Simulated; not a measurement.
Computed with an electronic-structure code on PBE0-D4/def2-TZVP structures; ΔE is electronic, products minus reactants. CCSD(T)/CBS is the MP2 limit (def2-TZVPP, def2-QZVPP) plus CCSD(T) − MP2 in def2-TZVPP, frozen cores. This one scheme is used for every species. Functionals use def2-TZVPP. For Ga outer-core shells are correlated without core-valence functions, which leaves a few kJ/mol of doubt a bond. Scalar relativity is left out up to krypton. Each species was taken in one conformer, which may not be the lowest.

Consider the ligand exchange at a Ga–N bond: `[NH2][Ga]([F])[F]` + `N=C=O` → `O=C=[N][Ga]([F])[F]` + NH₃.

`[NH2][Ga]([F])[F]`:

Z-matrix (Å, degrees):
```
N
Ga 1 1.790
H 1 1.006 2 121.0
H 1 1.006 2 121.0 3 -152.9
F 2 1.739 1 122.4 3 -15.2
F 2 1.739 1 122.4 3 168.4
```

`N=C=O`:

```xyz
4

N    -0.525   -0.315   -0.460
C     0.462    0.160    0.050
O     1.474    0.595    0.415
H    -1.411   -0.441   -0.005
```

`O=C=[N][Ga]([F])[F]`:

```xyz
6

O     2.330    1.507   -0.497
C     1.330    1.068   -0.106
N     0.289    0.675    0.357
Ga   -0.910   -0.646    0.145
F    -0.731   -1.884   -1.051
F    -2.308   -0.719    1.153
```

NH₃:

Z-matrix (Å, degrees):
```
N
H 1 1.013
H 1 1.013 2 107.1
H 1 1.013 2 107.1 3 -114.5
```

| species | r2SCANh energy (Eh) |
| --- | --- |
| `[NH2][Ga]([F])[F]` | -2180.57599 |
| `N=C=O` | -168.65893 |
| `O=C=[N][Ga]([F])[F]` | -2292.69857 |
| NH₃ | -56.54562 |

Question: Work out ΔE.

Answer: ΔE = (-2292.69857) + (-56.54562) − (-2180.57599) − (-168.65893) = -0.00927 Eh = -5.8 kcal/mol. CCSD(T)/CBS gives -5.8 kcal/mol.

Largest T1 diagnostic among the species: 0.018.

From BLYP to BHLYP (50 % exact exchange), in def2-TZVPP and without D4, ΔE moves by −2.2 kcal/mol. In def2-TZVPP, CCSD(T) changes the Hartree–Fock value by +2.6 kcal/mol (the triples alone add +0.2 kcal/mol) and MP2 changes it by +2.5 kcal/mol. At CCSD(T), def2-SVP lies −1.3 kcal/mol from the extrapolated value and def2-TZVPP −1.2 kcal/mol.

Wall-clock times of runs on species here (4 to 6 atoms): PBE0-D4/def2-TZVPP single point (4 runs), 0.46 to 2.6 s each on 2 to 4 threads; MP2/def2-QZVPP single point (2 runs), 15 to 21 s each on 2 to 4 threads; CCSD(T)/def2-QZVPP single point (2 runs), 10 to 28 s each on 2 threads; PBE0-D4/def2-TZVP vibrational analysis (4 runs), 7.5 s to 1.8 min each on 2 to 4 threads. The processor was AMD EPYC 7R13 (where recorded). Some hosts were shared, so the times are rough. The program was a development build.
